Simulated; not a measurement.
CH9ClSi2: a saddle search.

Input (in.yaml):

```yaml
crystal:
  periodic: [false, false, false]
  atoms:
    - {symbol: Si, position_ang: [-0.547900, -0.535700, -0.636100]}
    - {symbol: Cl, position_ang: [2.356200, 0.002900, -0.255100]}
    - {symbol: H, position_ang: [-0.015200, -0.991900, -1.913500]}
    - {symbol: H, position_ang: [-1.998800, -0.388300, -0.884300]}
    - {symbol: Si, position_ang: [0.020500, -1.453700, 1.408800]}
    - {symbol: H, position_ang: [0.954800, 0.876400, -0.515700]}
    - {symbol: C, position_ang: [-0.159800, 1.574500, -0.678500]}
    - {symbol: H, position_ang: [0.480100, -0.439500, 2.356200]}
    - {symbol: H, position_ang: [-1.190100, -2.061900, 1.990300]}
    - {symbol: H, position_ang: [0.991900, -2.532500, 1.269900]}
    - {symbol: H, position_ang: [0.602900, 2.367600, -0.682100]}
    - {symbol: H, position_ang: [-0.806400, 1.839900, 0.154100]}
    - {symbol: H, position_ang: [-0.687900, 1.742200, -1.614100]}
basis:
  gaussian: {orbitals: def2-SVP}
magnetization: {spin_polarized: true, initial_magnetization: 1}
hamiltonian: {xc: pbe0, dispersion: d4}
saddle:
  max_steps: 30
  mode_guess:
    - [-0.2559, 0.2420, -0.0155]
    - [0.0253, 0.3355, 0.1078]
    - [-0.0270, 0.1122, 0.0960]
    - [-0.2767, -0.1289, -0.0344]
    - [-0.0162, 0.1020, -0.0778]
    - [0.5491, -0.3087, 0.0756]
    - [-0.0683, -0.2109, -0.0057]
    - [-0.0045, 0.0492, -0.0095]
    - [0.0386, 0.0255, -0.0456]
    - [0.0107, 0.1149, -0.1417]
    - [0.0688, -0.3429, 0.0063]
    - [-0.0005, 0.0089, 0.0296]
    - [-0.0434, 0.0012, 0.0149]
```

Launched with

```bash
dft run in.yaml --threads 8 --pin off --events-out ev --progress --plain --max-ram 19148MiB
```

The run's output:

```
Error: a molecule whose nuclei and cores have a total charge of 60 cannot have a net charge of 0 together with 1 unpaired electrons
```

The run took 0.05 s on 8 CPU threads of an Intel Xeon Platinum 8488C (shared host), with 0.63 GiB of host memory at its peak.


The program refused the input. An even number of electrons needs an even number of unpaired ones, and an odd number an odd one; the charge and spin typed don't fit together.